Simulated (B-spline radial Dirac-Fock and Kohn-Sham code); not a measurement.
## Ionisation of each subshell: Es²⁸⁺

System: einsteinium as Es²⁸⁺, 1s2 2s2 2p6 3s2 3p6 3d10 4s2 4p6 4d10 4f14 5s2 5p6 5d3; nuclear rms radius 5.8505 fm (A = 252).

Method: Dirac-Fock (average of configuration) total-energy differences with a finite nucleus, the Breit interaction including its frequency dependence, and self-energy and vacuum-polarisation corrections. Computed with a radial atomic solver. Electron correlation is not included. Energies are counted from the vacuum level.

All terms are in eV, carry their sign (relaxation lowers the binding energy) and add up to the binding energy; ⟨r⟩ is the mean radius of the orbital in the initial state.

| subshell | −ε (Koopmans) | relaxation | Gaunt | retardation | self-energy | vacuum polarisation | binding energy | ⟨r⟩ (bohr) |
| --- | --- | --- | --- | --- | --- | --- | --- | --- |
| K | 140249.3 | -97.70 | -690.24 | 67.40 | -463.37 | 129.65 | 139195.1 | 0.012 |
| L1 | 27785.7 | -52.90 | -87.80 | 7.07 | -79.90 | 21.86 | 27594.1 | 0.050 |
| L2 | 26866.3 | -59.29 | -146.50 | 12.98 | -10.17 | 3.38 | 26666.7 | 0.040 |
| L3 | 21311.2 | -51.62 | -88.97 | 22.08 | -7.46 | -0.62 | 21184.6 | 0.051 |
| M1 | 7835.8 | -25.20 | -18.33 | 1.56 | -18.81 | 5.19 | 7780.2 | 0.131 |
| M2 | 7416.2 | -26.94 | -30.07 | 2.16 | -2.91 | 0.89 | 7359.3 | 0.123 |
| M3 | 6097.5 | -22.94 | -17.83 | 4.65 | -2.05 | -0.20 | 6059.2 | 0.143 |
| M4 | 5449.2 | -26.74 | -13.53 | 1.39 | 1.11 | -0.22 | 5411.2 | 0.123 |
| M5 | 5195.6 | -25.47 | -9.67 | 1.51 | 0.48 | -0.20 | 5162.2 | 0.128 |
| N1 | 2671.9 | -7.40 | -4.74 | 0.43 | -5.20 | 1.45 | 2656.5 | 0.282 |
| N2 | 2476.6 | -7.65 | -7.69 | 0.55 | -0.71 | 0.24 | 2461.4 | 0.280 |
| N3 | 2112.2 | -5.93 | -4.25 | 1.22 | -0.49 | -0.07 | 2102.7 | 0.316 |
| N4 | 1804.3 | -6.41 | -2.72 | 0.26 | 0.34 | -0.07 | 1795.7 | 0.310 |
| N5 | 1738.4 | -5.93 | -1.75 | 0.30 | 0.18 | -0.07 | 1731.1 | 0.320 |
| N6 | 1335.5 | -6.94 | -0.46 | -0.04 | 0.32 | -0.05 | 1328.4 | 0.301 |
| N7 | 1317.4 | -6.67 | -0.01 | -0.03 | 0.25 | -0.05 | 1310.9 | 0.306 |
| O1 | 1150.7 | -1.05 | -1.46 | 0.14 | -1.55 | 0.43 | 1147.3 | 0.555 |
| O2 | 1061.5 | -1.07 | -2.22 | 0.16 | -0.20 | 0.07 | 1058.2 | 0.566 |
| O3 | 953.4 | -0.78 | -1.25 | 0.38 | -0.13 | -0.02 | 951.6 | 0.625 |
| O4,5 | 814.9 | -0.66 | -0.57 | 0.09 | 0.08 | -0.02 | 813.8 | 0.668 |

For the deepest level, K (1s), the Breit terms make up -0.447 % of the binding energy, QED -0.240 % and orbital relaxation -0.070 %.

Spin-orbit splittings: 2p 5482.1 eV, 3p 1300.2 eV, 3d 249.0 eV, 4p 358.6 eV, 4d 64.57 eV, 4f 17.49 eV, 5p 106.7 eV.

Going to the tabulated ground configuration of the next ion removes an electron from O4,5 (5d), computed at 813.8 eV. NIST lists 824 ± 4 eV as the ionisation energy of this species (theoretical), +10.17 eV from the computed value. Where a p, d or f shell is open in either ion the computed value averages over both j values and all terms, while the table refers to the lowest levels; that difference holds spin-orbit splitting (largest in heavy or highly charged ions), term energies where several electrons share open shells, and correlation, and it can reach 10 % or more.
